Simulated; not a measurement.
`CO[SiH2][SiH2]O` → `CO[SiH3]` + `O[SiH]`  (silylene formation by 1,1-elimination)

Gas-phase electronic energies from the program, PBE0-D4/def2-TZVP geometries. CBS: MP2 limit from def2 TZ/QZ plus the TZ coupled-cluster correction, frozen cores. This one scheme is used for every species. Functionals use def2-TZVPP. Each species was taken in one conformer, which may not be the lowest.

```
             level  ΔE (eV)
         r2SCAN-D4     1.94
           ωB97X-V     1.85
               PBE     1.74
              PBE0     1.85
   CCSD/def2-TZVPP     1.66
     HF/def2-QZVPP     1.60
SCS-MP2/def2-QZVPP     1.73
      HF/CBS(def2)     1.59
```

What does CCSD(T)/CBS give? (An estimate is asked.)

Computed: +1.75 eV. The listed levels differ from it by 0.19, 0.10, -0.01, 0.10, -0.09, -0.15, -0.02, -0.16 eV.

Largest T1 diagnostic among the species: 0.016.

In def2-TZVPP, CCSD(T) changes the Hartree–Fock value by +0.08 eV (the triples alone add +0.02 eV) and MP2 changes it by +0.18 eV. From PBE to PBE0 (25 % exact exchange), in def2-TZVPP and without D4, ΔE moves by +0.11 eV.

CCSD(T)/CBS has its own doubt, a few kJ/mol and more with outer-core shells, so smaller differences from it don't rank the levels.

Wall times of runs on species here: PBE0-D4/def2-TZVP vibrational analysis (2 runs), 6 to 80 s each. They ran on 2 to 4 threads of Arm Neoverse V2 (where recorded). Some shared hosts; development build.
